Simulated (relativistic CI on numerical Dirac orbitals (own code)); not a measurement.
A reference radial Dirac CI calculation of Fr gave the lowest total energy -24255.95330 Ha in 40 SCF steps, from this input:

```
atom Fr  Z=87  charge=0  electrons=87
nucleus A=223  rms_radius_fm=5.6951
hamiltonian dirac-coulomb  breit=on  qed=on  c_scale=1
orbitals kli  potential=per-configuration
slater_scale 1
correlation none
mixing on
grid step=0.0125 r_max=323.6
scf mixing=0.4 start=green max_iterations=150 tolerance=2e-08 node_fill=0.05
configurations
  [Rn] 7s
  [Rn] 7p
  [Rn] 7d
end
```

One setting was then changed, and the output read:

```
SCF 1: [Rn] 7s
 iter      energy (Ha)   residual   last orbital (Ha)
    1    -24292.709314   1.73e+00     -0.15280
    2    -24306.085882   7.39e-01     -0.13022
    3    -24307.623140   3.22e-01     -0.13356
    4    -24307.896109   5.49e-02     -0.13734
    5    -24307.902342   6.95e-03     -0.13435
    6    -24307.902681   4.01e-03     -0.13431
    7    -24307.902878   2.46e-04     -0.13416
    8    -24307.902887   1.06e-04     -0.13414
    9    -24307.902888   2.96e-05     -0.13414
   10    -24307.902888   1.06e-06     -0.13414
   11    -24307.902888   9.41e-08     -0.13413
   12    -24307.902888   2.34e-08     -0.13413
   13    -24307.902888   1.12e-08     -0.13413
SCF 2: [Rn] 7p
 iter      energy (Ha)   residual   last orbital (Ha)
    1    -24292.688680   1.72e+00     -0.08767
    2    -24306.033589   7.39e-01     -0.07972
    3    -24307.576877   3.20e-01     -0.08012
    4    -24307.847124   5.17e-02     -0.08107
    5    -24307.852647   7.32e-03     -0.08039
    6    -24307.852933   3.52e-03     -0.08039
    7    -24307.853138   4.54e-05     -0.08036
    8    -24307.853144   5.60e-05     -0.08036
    9    -24307.853146   6.71e-06     -0.08036
   10    -24307.853147   1.63e-07     -0.08036
   11    -24307.853147   8.87e-08     -0.08036
   12    -24307.853147   1.80e-08     -0.08036
SCF 3: [Rn] 7d
 iter      energy (Ha)   residual   last orbital (Ha)
    1    -24292.643558   1.73e+00     -0.03814
    2    -24305.986592   7.39e-01     -0.03281
    3    -24307.525442   3.23e-01     -0.03500
    4    -24307.794455   6.87e-02     -0.03656
    5    -24307.804758   1.33e-02     -0.03516
    6    -24307.805264   5.12e-03     -0.03505
    7    -24307.805433   6.32e-04     -0.03523
    8    -24307.805463   3.79e-04     -0.03524
    9    -24307.805500   2.33e-05     -0.03523
   10    -24307.805505   2.21e-05     -0.03523
   11    -24307.805506   5.75e-06     -0.03523
   12    -24307.805505   1.49e-06     -0.03523
   13    -24307.805505   1.95e-07     -0.03523
   14    -24307.805505   6.19e-08     -0.03523
   15    -24307.805505   4.24e-08     -0.03523
   16    -24307.805505   9.02e-09     -0.03523
orbital energies (Ha): 5p1/2 -6.2405  5p3/2 -4.9379  5d3/2 -2.2372  5d5/2 -2.0575  6s -1.0727  6p1/2 -0.6097  6p3/2 -0.4455  7s -0.1341
configuration averages (Ha): Dirac-Coulomb, Breit, QED
  7s                          -24307.902888   30.647167   21.317338
  7p                          -24307.853147   30.647216   21.317165
  7d                          -24307.805505   30.647112   21.317147
levels: no., configuration, term, J, E (cm-1), weight
   1 7s                     2S   1/2              0.0  1.00
   2 7p                     2P*  1/2          10152.0  1.00
   3 7p                     2P*  3/2          11258.8  1.00
   4 7d                     2D   5/2          21228.1  1.00
   5 7d                     2D   3/2          21456.0  1.00
lowest total energy -24255.938384 Ha
end: converged
```

Which setting was changed?
A. SCF mixing
B. node fill of the KLI weights
C. speed of light
D. charge

B. The node fill of the KLI weights 0.
